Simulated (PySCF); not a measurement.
This PySCF input asks for the NMR shieldings of SMILES B/C(C)=C/OB(N)N, C3H10B2N2O; the geometry comes from GFN2-xTB.

```python
import basis_set_exchange as bse
import numpy as np
from pyscf import gto, dft
from pyscf.prop import nmr

atoms = """
B    -2.661539   -1.394841   -0.190910
C    -1.663122   -0.247910   -0.062824
C    -2.118136    1.191326   -0.054068
C    -0.340442   -0.513076    0.040377
O     0.600295    0.425179    0.172323
B     1.971447    0.214051    0.124604
N     2.758408    1.320377    0.495045
N     2.561613   -1.001637   -0.276365
H    -2.282623   -2.503736   -0.198487
H    -3.807468   -1.175172   -0.286825
H    -2.787685    1.366807    0.786632
H    -2.668638    1.416524   -0.966340
H    -1.269404    1.866456    0.022231
H    -0.002681   -1.546549    0.037935
H     2.345100    2.184705    0.789856
H     3.759971    1.331021    0.479801
H     3.553900   -1.131979   -0.322710
H     2.042245   -1.795227   -0.601932
"""
names = dict.fromkeys(["B", "C", "O", "N", "H"], "pcSseg-1")
basis = {el: gto.basis.parse(bse.get_basis(n, elements=[el], fmt="nwchem")) for el, n in names.items()}
mol = gto.M(atom=atoms, basis=basis, charge=0, verbose=0)
mf = dft.RKS(mol, xc="PBE0")
mf.grids.level = 2
mf.grids.alignment = dft.numint.BLKSIZE   # the property module wants whole blocks of grid points
mf.conv_tol = 1e-9
mf.kernel()

calc = nmr.RKS(mf)   # GIAO
C = mf.mo_coeff
Co = C[:, mf.mo_occ > 0]
resp = mf.gen_response(singlet=True, hermi=2)
def vind(x):   # induced exchange potential for any number of trial vectors
    d = np.einsum("pi,xij,qj->xpq", C, 2 * x.reshape(-1, C.shape[1], Co.shape[1]), Co, optimize=True)
    return np.einsum("xpq,pi,qj->xij", resp(d - d.transpose(0, 2, 1)), C, Co, optimize=True).ravel()
mo1, _ = nmr.rhf.solve_mo1(calc, with_cphf=vind)
sigma = calc.kernel(mo1)
for i, s in enumerate(sigma):   # ppm
    print("%2d %-2s %9.2f" % (i, mol.atom_pure_symbol(i), np.trace(s) / 3))
```

**Question.** What are the results?

**Answer.** 
```
 0 B      31.54
 1 C      51.73
 2 C     170.61
 3 C      14.24
 4 O     143.81
 5 B      79.79
 6 N     216.75
 7 N     224.77
 8 H      25.16
 9 H      24.80
10 H      29.82
11 H      29.84
12 H      28.95
13 H      24.28
14 H      29.59
15 H      29.95
16 H      29.90
17 H      29.69
```

These numbers come from an equivalent density-fitted implementation of the same equations, which agrees with the script to about 0.01 ppm for H and up to a few tenths of a ppm for heavy atoms, so last digits may differ.

Size and cost of the density-fitted run: 186 basis functions, 48 s wall time on 1 thread of an Arm Neoverse N1, shared host; peak memory 0.76 GiB.
